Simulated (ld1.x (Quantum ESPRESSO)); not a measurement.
Building the TM potential for Ni (BLYP, scalar-relativistic).

- Element: nickel
- Generator: ld1.x (Quantum ESPRESSO) 7.5
- Type: norm-conserving Troullier–Martins (Kleinman–Bylander form)
- Functional: BLYP
- Relativity: scalar-relativistic
- Frozen core: [Ar]
- Valence charge: 10
- Reference configuration: 3d8 4s1.75 4p0.25
- Partial waves: 4s (bound): rc 2.10 bohr; 3d (bound): rc 1.30 bohr; 4p (bound): rc 0.80 bohr
- Local potential: the p channel
- Core correction: Bessel-smoothed model core, default radius (core density twice the valence density)

All-electron outer shells of the reference configuration (BLYP, scalar-relativistic, ld1.x):

| shell | level (eV) | outermost node (bohr) | outermost maximum (bohr) |
| --- | --- | --- | --- |
| 3s | -111.31 | 0.30 | 0.64 |
| 3p | -71.73 | 0.27 | 0.65 |
| 3d | -9.31 | – | 0.63 |
| 4s | -5.96 | 0.92 | 2.21 |
| 4p | -1.45 | 1.00 | 3.14 |

(1) Is a potential produced?

Results:

(1) No. ld1.x (Quantum ESPRESSO) 7.5 stopped with "run_pseudo: Errors in PS-KS equation": the pseudo-atom solver did not find the valence states with the expected number of nodes, which is the usual sign of a ghost state. The 4p radius of 0.80 bohr lies inside the outermost node of the all-electron wave at 1.00 bohr. Before that it printed "Warning: n=2, l=1 expected 0 nodes, found 1".

The calculation behind this lasted 0.37 s of wall time on one thread (processor not recorded).
